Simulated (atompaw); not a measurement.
# An all-electron radial function and its pseudo partner (Ra)

Columns: radius, all-electron u(r) and pseudo u(r) of the 6p shell (level -16.60 eV) of radium in the configuration [Xe] 4f14 5d10 6s2 6p6 6d0 7s2 7p0; PBEsol, scalar-relativistic, PAW (atompaw) scheme, atompaw 4.2.0.5.

```json
{"r (bohr)": "0.115", "all-electron": "-0.1950", "pseudo": "0.0105"}
{"r (bohr)": "0.231", "all-electron": "0.1980", "pseudo": "0.0417"}
{"r (bohr)": "0.346", "all-electron": "0.2037", "pseudo": "0.0914"}
{"r (bohr)": "0.462", "all-electron": "-0.1270", "pseudo": "0.1579"}
{"r (bohr)": "0.577", "all-electron": "-0.3698", "pseudo": "0.2364"}
{"r (bohr)": "0.692", "all-electron": "-0.4137", "pseudo": "0.3236"}
{"r (bohr)": "0.808", "all-electron": "-0.2996", "pseudo": "0.4157"}
{"r (bohr)": "0.923", "all-electron": "-0.1044", "pseudo": "0.5068"}
{"r (bohr)": "1.038", "all-electron": "0.1129", "pseudo": "0.5933"}
{"r (bohr)": "1.154", "all-electron": "0.3175", "pseudo": "0.6721"}
{"r (bohr)": "1.269", "all-electron": "0.4877", "pseudo": "0.7387"}
{"r (bohr)": "1.385", "all-electron": "0.6202", "pseudo": "0.7916"}
{"r (bohr)": "1.500", "all-electron": "0.7138", "pseudo": "0.8287"}
{"r (bohr)": "1.615", "all-electron": "0.7734", "pseudo": "0.8498"}
{"r (bohr)": "1.731", "all-electron": "0.8046", "pseudo": "0.8555"}
{"r (bohr)": "1.846", "all-electron": "0.8123", "pseudo": "0.8467"}
{"r (bohr)": "1.962", "all-electron": "0.8019", "pseudo": "0.8253"}
{"r (bohr)": "2.077", "all-electron": "0.7782", "pseudo": "0.7939"}
{"r (bohr)": "2.192", "all-electron": "0.7449", "pseudo": "0.7549"}
{"r (bohr)": "2.308", "all-electron": "0.7049", "pseudo": "0.7106"}
{"r (bohr)": "2.423", "all-electron": "0.6613", "pseudo": "0.6640"}
{"r (bohr)": "2.538", "all-electron": "0.6157", "pseudo": "0.6166"}
{"r (bohr)": "2.654", "all-electron": "0.5693", "pseudo": "0.5694"}
{"r (bohr)": "2.769", "all-electron": "0.5240", "pseudo": "0.5240"}
{"r (bohr)": "2.885", "all-electron": "0.4798", "pseudo": "0.4798"}
{"r (bohr)": "3.000", "all-electron": "0.4381", "pseudo": "0.4381"}
```

Question: How many radial nodes do the two functions have?

Answer: The all-electron 6p function has n − l − 1 = 4 (the table is too coarse to show those close to the nucleus); the pseudo-wave has 0, since the states of the same l below it are removed with the core.

Question: At about which radius was the pseudo-wave matched?

Answer: 2.75 bohr, where the columns begin to agree (steps of 0.12 bohr).

Question: Where does each function peak?

Answer: Outermost all-electron maximum near 1.85 bohr, pseudo maximum near 1.73 bohr (to the table’s step).

Question: Is the pseudo-wave norm-conserving?

Answer: No, it belongs to a PAW set: the norm inside the radius is not constrained, and the difference is carried by the augmentation charge.

Time and hardware: the atompaw run behind this took 26 s of wall time on one thread (processor not recorded).
